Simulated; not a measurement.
Start from `COBBr` and change one atom or group to get `COBC=O`.

PBE0-D4/def2-TZVP geometries, multiplicity 1. Each molecule was computed in one conformer, which needn't be the lowest.

Scalar relativity is left out up to krypton.

```json
{"property": "size of the dipole moment (ωB97M-V/def2-TZVPP) / D", "`COBBr`": "2.93"}
{"property": "size of the dipole moment (PBE/def2-TZVPP) / D", "`COBBr`": "2.76"}
{"property": "LUMO energy (B3LYP/def2-TZVPP) / eV", "`COBBr`": "-0.70"}
{"property": "HOMO energy (B3LYP/def2-TZVPP) / eV", "`COBBr`": "-7.87"}
{"property": "HOMO energy (PBE/def2-TZVPP) / eV", "`COBBr`": "-6.85"}
{"property": "HOMO energy (ωB97M-V/def2-TZVPP) / eV", "`COBBr`": "-10.39"}
```

Question: Give the same properties after the change, and the shifts. (An estimate is asked.)

Answer: The calculation gave: 
```json
{"property": "size of the dipole moment (ωB97M-V/def2-TZVPP) / D", "`COBC=O`": "3.98", "shift": "1.05"}
{"property": "size of the dipole moment (PBE/def2-TZVPP) / D", "`COBC=O`": "3.93", "shift": "1.17"}
{"property": "LUMO energy (B3LYP/def2-TZVPP) / eV", "`COBC=O`": "-2.36", "shift": "-1.66"}
{"property": "HOMO energy (B3LYP/def2-TZVPP) / eV", "`COBC=O`": "-6.73", "shift": "1.14"}
{"property": "HOMO energy (PBE/def2-TZVPP) / eV", "`COBC=O`": "-5.35", "shift": "1.50"}
{"property": "HOMO energy (ωB97M-V/def2-TZVPP) / eV", "`COBC=O`": "-9.34", "shift": "1.05"}
```

With PBE0 the HOMO rises by 1.20 eV and the LUMO falls by 1.64 eV, so the gap narrows by about 2.84 eV. PBE moves the HOMO by 1.50 eV and ωB97M-V by 1.05 eV. The zero-point energy changes by 46.7 kJ/mol with +6 modes. Dipoles are sizes alone; their direction can turn.

B3LYP here is the variant with VWN-RPA as its local correlation; programs differ in this.

Spin–orbit coupling is left out; it splits and shifts lone-pair levels of the heavy atoms by tenths of an eV.

Positive LUMOs are unbound, so they and the gaps depend on the basis.

Wall times of runs on species here (8 to 10 atoms): PBE0-D4/def2-TZVPP single point (2 runs), 1.4 to 3.5 s each; B97M-V/def2-TZVPP single point (2 runs), 3.9 to 13 s each; wB97M-V/def2-TZVPP single point (2 runs), 4.8 to 14 s each; PBE0-D4/def2-TZVP relaxation (2 runs), 11 to 54 s each; PBE0-D4/def2-TZVP vibrational analysis (2 runs), 51 s to 2.7 min each. They ran on 2 threads of Arm Neoverse V1 (where recorded). Some hosts were shared, and the program was a development build.
